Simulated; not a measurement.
Cl4+, 13 electrons, occupied as [He] 2s2 2p5.5 3s2 3p1 4f0.5 (fractional occupations, a model configuration). All-electron calculation, Dirac Kohn-Sham, PBE, spin-unpolarised, spherical densities, finite nucleus; open shells fill j = l - 1/2 first; Fermi nuclear charge, rms radius 3.3654 fm. Program: a radial shooting solver on a logarithmic mesh with Libxc functionals.

Unscreened Slater integrals over Kohn-Sham orbitals (cm^-1). Large and small components are both included. Empty in this configuration: 3p3/2.

integral          value
F0(4f5/2,4f5/2)   56284
F2(4f5/2,4f5/2)   30541
F4(4f5/2,4f5/2)   20138
F0(4f5/2,3p1/2)   70266
G2(4f5/2,3p1/2)   10665
F0(4f5/2,3s1/2)   70525
G3(4f5/2,3s1/2)  7165.7
F0(4f5/2,2p3/2)   71400
F2(4f5/2,2p3/2)  2428.8
G2(4f5/2,2p3/2)  129.53
G4(4f5/2,2p3/2)  82.985
F0(4f5/2,3p3/2)   70253
F2(4f5/2,3p3/2)   19907
G2(4f5/2,3p3/2)   10748
G4(4f5/2,3p3/2)  7077.0
F0(3p1/2,3p1/2)  143520
F0(3p1/2,3s1/2)  147150
G1(3p1/2,3s1/2)   98775
F0(3p1/2,2p3/2)  192970
G2(3p1/2,2p3/2)   16239
F0(3p1/2,3p3/2)  143290
G2(3p1/2,3p3/2)   73297
F0(3s1/2,3s1/2)  151180
F0(3s1/2,2p3/2)  199340
G1(3s1/2,2p3/2)   17023
F0(3s1/2,3p3/2)  146900
G1(3s1/2,3p3/2)   98601
F0(2p3/2,2p3/2)  504440
F2(2p3/2,2p3/2)  235100
F0(2p3/2,3p3/2)  192420
F2(2p3/2,3p3/2)   38687
G0(2p3/2,3p3/2)   15874
G2(2p3/2,3p3/2)   16255
F0(3p3/2,3p3/2)  143060
F2(3p3/2,3p3/2)   73201

The run behind this took 0.09 s on one thread (processor not recorded).
